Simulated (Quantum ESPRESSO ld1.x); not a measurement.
Species: Ra+. Configuration: [Hg] 6p4 7s1 6d2 (not the ground configuration). Method: Dirac Kohn-Sham, exchange-only PBE, spin-unpolarised, spherical densities, point nucleus; open shells are shared between the two j in proportion to 2j + 1; computed with ld1.x of Quantum ESPRESSO 7.5.

X-ray form factor f0, the Fourier transform of the density (f0(0) = 87):

sin(theta)/lambda (1/angstrom),f0 (electrons)
0.05,85.447
0.1,81.794
0.15,77.578
0.2,73.447
0.25,69.506
0.3,65.774
0.4,58.981
0.5,53.054
0.6,47.903
0.8,39.635
1,33.403
1.25,27.318
1.5,22.576
2,16.642

Cost: the calculation behind this needed 0.8 s (wall time) on one thread (processor not recorded).
